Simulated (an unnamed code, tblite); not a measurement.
Removing and adding an electron: W(NMe)2F2 (C₂H₆F₂N₂W). Charge 0, multiplicity 1. Geometry: PBE0-D4/def2-SVP. The unnamed code, gas phase; energy differences of separate SCF runs; the oxidised species was run as a doublet alone; the reduced species was run as a doublet alone.

```xyz
13

W     1.401    0.113    0.560
N     0.707   -1.297   -0.189
C    -0.234   -2.141   -0.831
H     0.142   -2.459   -1.818
H    -0.411   -3.051   -0.231
H    -1.206   -1.639   -0.982
N     0.197    1.370    0.549
C    -1.033    2.039    0.324
H    -1.457    2.399    1.277
H    -0.882    2.917   -0.328
H    -1.780    1.383   -0.155
F     2.820    0.688   -0.540
F     1.736   -0.322    2.364
```

In the def2 sets W takes a core potential; there is no spin–orbit coupling. The xTB rows come from tblite. Correlated methods freeze 6 core orbitals; core or outer-core shells of W are correlated, in sets that lack core-valence functions. The rows differ in basis, and correlated rows in double-zeta sets carry the largest basis error. In CCSD on the charge 1 doublet the largest single amplitude is 0.15, so its Hartree–Fock determinant may place the open shell otherwise than the density functionals do. HOMO above LUMO, or a gap near zero within one spin, warns that the state may not be the lowest or that an electron is smeared out.

| level | −HOMO (eV) | vertical IE (eV) | −LUMO (eV) | vertical EA (eV) | HOMO–LUMO gap (eV) | IE − EA (eV) | remarks |
| --- | --- | --- | --- | --- | --- | --- | --- |
| GFN2-xTB | 10.07 | 12.99 | 7.43 | 4.55 | 2.64 | 8.44 | – |
| BLYP-D4/def2-TZVP | 5.91 | 8.79 | 1.85 | – | 4.06 | – | – |
| BLYP-D4/def2-TZVPD | 5.94 | – | 1.90 | -0.40 | 4.05 | – | HOMO above zero (-1 doublet), gap within one spin near zero (-1 doublet) |
| PBE0-D4/def2-TZVP | 7.30 | 9.11 | 1.14 | – | 6.16 | – | – |
| CCSD/def2-SVP | – | 9.06 | – | – | – | – | spin-contaminated (⟨S²⟩ 1.26) (+1 doublet), test for broken spin undecided (singlet) |

(1) Estimate the rows for GFN1-xTB, PBE-D4/def2-TZVP, PBE-D4/def2-TZVPD, PBE0-D4/def2-TZVPD, CCSD(T)/def2-SVP.

Results:

(1) 
```
             level  −HOMO (eV)  vertical IE (eV)  −LUMO (eV)  vertical EA (eV)  HOMO–LUMO gap (eV)  IE − EA (eV)                                                                               remarks
          GFN1-xTB       10.60             13.44        6.54              3.70                4.06          9.74                                                                                     –
  PBE-D4/def2-TZVP        6.02              8.87        1.91                 –                4.11             –                                                                                     –
 PBE-D4/def2-TZVPD        6.05                 –        1.95             -0.37                4.10             –              HOMO above zero (-1 doublet), gap within one spin near zero (-1 doublet)
PBE0-D4/def2-TZVPD        7.32                 –        1.17             -0.41                6.15             –                                                          HOMO above zero (-1 doublet)
  CCSD(T)/def2-SVP           –              9.14           –                 –                   –             –  spin-contaminated (⟨S²⟩ 1.26) (+1 doublet), test for broken spin undecided (singlet)
```

Run but left out: HF/def2-SVP, MP2/def2-SVP (charge +1 doublet: ⟨S²⟩ 1.26, where a pure state has 0.75).   A HOMO above zero means that the electron is unbound at that level or that self-interaction error raises the level; the energy of removing that electron tells which. Raw xTB energy differences between charge states are shifted by several eV; the methods need an empirical correction for them. A negative affinity means that the extra electron isn't bound; its size then hangs on the basis.

Timing: timed runs behind this (inputs of 13 atoms), on Arm Neoverse V1. For example: BLYP-D4/def2-TZVP single point in the unnamed code (2 runs), 3.5 to 8 s each on 4 threads; PBE-D4/def2-TZVPD single point in the unnamed code (2 runs), 5.5 to 15 s each on 4 threads; BLYP-D4/def2-TZVPD single point in the unnamed code (2 runs), 6.5 to 17 s each on 4 threads; PBE0-D4/def2-TZVPD single point in the unnamed code (2 runs), 8 s to 1.7 min each on 4 threads; CCSD(T)/def2-SVP single point in the unnamed code (2 runs), 68 s to 5.5 min each on 4 threads. The times give a sense of scale, and aren't a controlled comparison. The hosts were shared, and the unnamed code was a development build.
